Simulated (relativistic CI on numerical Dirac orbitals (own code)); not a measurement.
## Slater and spin-orbit integrals, Sg XXXIX

Computed by Dirac-Coulomb-Breit CI, KLI orbitals optimised for each configuration, a model potential for QED, unscaled Slater integrals (own radial code, finite nucleus).

Slater integrals F^k, G^k are unscaled and averaged over j, outside the closed core [Kr] 4d10 4f14; ζ comes from projecting the Hamiltonian with its Breit term on Σ l·s of the shell.

- 5s²5p⁵5d: ζ(5p) = 951870, F^2(5p,5d) = 188570, G^1(5p,5d) = 232310, G^3(5p,5d) = 148890, ζ(5d) = 97179 cm⁻¹; <r>(5p) = 0.5219, <r^2>(5p) = 0.3056, <r>(5d) = 0.5631, <r^2>(5d) = 0.3568 (bohr units).
- 5s²5p⁵5f: ζ(5p) = 953050, F^2(5p,5f) = 180190, G^2(5p,5f) = 167290, G^4(5p,5f) = 117580, ζ(5f) = 17904 cm⁻¹; <r>(5p) = 0.5219, <r^2>(5p) = 0.3056, <r>(5f) = 0.5885, <r^2>(5f) = 0.3929 (bohr units).
- 5s5p⁶5d: G^2(5s,5d) = 171360, ζ(5d) = 97080 cm⁻¹; <r>(5s) = 0.4771, <r^2>(5s) = 0.2541, <r>(5d) = 0.5629, <r^2>(5d) = 0.3567 (bohr units).

Averages of the first 10 configurations, taken without configuration mixing, which lowers the lowest level and can move excited configurations by several eV; other configurations of the list can lie among them:

| Configuration | Parity | States | Average energy above the lowest level (eV) |
| --- | --- | --- | --- |
| 5s²5p⁶ | even | 1 | 0.1 |
| 5s²5p⁵5d | odd | 60 | 225.8 |
| 5s²5p⁵5f | even | 84 | 431.6 |
| 5s5p⁶5d | even | 20 | 452.1 |
| 5s²5p⁵5g | odd | 108 | 614.6 |
| 5s5p⁶5f | odd | 28 | 658.3 |
| 5s²5p⁵6s | odd | 12 | 493.7 |
| 5s5p⁶5g | even | 36 | 841.4 |
| 5p⁶5d² | even | 45 | 908.3 |
| 5p⁵5d³ | odd | 720 | 1132.1 |

Run time: the run behind this took 1 s on one thread of Intel Xeon 6975P-C (Granite Rapids). The host was shared, so the time is rough.
